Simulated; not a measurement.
Ionisation ladder of aluminium, from Al to Al12+. Each ion is in the ground configuration listed by NIST, and IE = E(next ion) - E(this ion), with E = 0 for the bare nucleus. Calculated with a radial shooting solver on a logarithmic mesh with Libxc functionals: Dirac Kohn-Sham, PBE, spin-unpolarised, spherical densities, finite nucleus; open shells fill j = l - 1/2 first; Fermi nuclear charge, rms radius 3.061 fm.

species  configuration  E (hartree)  IE, Delta-SCF (eV)  <r> HOMO (bohr)  IE, NIST (eV)       kind  error (eV)
Al        [Ne] 3s2 3p1   -242.68517               5.772             3.44          5.986       exp.      -0.214
Al+           [Ne] 3s2   -242.47305              19.225             2.38         18.829       exp.      +0.397
Al2+          [Ne] 3s1   -241.76653              28.442             2.20         28.448       exp.      -0.006
Al3+              [Ne]   -240.72130              120.98            0.598         119.99       exp.        +1.0
Al4+      [He] 2s2 2p5   -236.27554              156.99            0.567         153.83  semi-emp.        +3.2
Al5+      [He] 2s2 2p4   -230.50609              195.93            0.539         190.49  semi-emp.        +5.4
Al6+      [He] 2s2 2p3   -223.30584              237.61            0.515          241.8  semi-emp.        -4.2
Al7+      [He] 2s2 2p2   -214.57387              282.55            0.493          284.6  semi-emp.        -2.1
Al8+      [He] 2s2 2p1   -204.19025              329.22            0.473         330.21  semi-emp.        -1.0
Al9+          [He] 2s2   -192.09176              399.40            0.521          398.7  semi-emp.        +0.7
Al10+         [He] 2s1   -177.41422              440.25            0.510         442.01     theory        -1.8
Al11+             [He]   -161.23537              2103.1            0.119         2086.0     theory       +17.1
Al12+              1s1    -83.94900              2284.4            0.116         2304.1     theory       -19.8

Reference values: NIST Atomic Spectra Database (exp. = measured, semi-emp. = semi-empirical, theory = theoretical value adopted there). The ionisation energy per charge of the ion left behind rises most, in proportion, at Al11+ ([He]), from 40.023 to 175.26 eV. Against the entries that are not theoretical the mean signed error is +0.2 % and the largest -3.6 %. Spin polarisation and multiplet splitting are left out, so open shells lie too high by an amount that depends on their filling.

Beside tabulated values, note that spin-unpolarised runs miss the spin-polarisation part of the exchange energy of open shells.

Cost: 13 timed runs behind this took 0.02 to 0.07 s of wall time each (median 0.03 s), on one thread (processor not recorded).
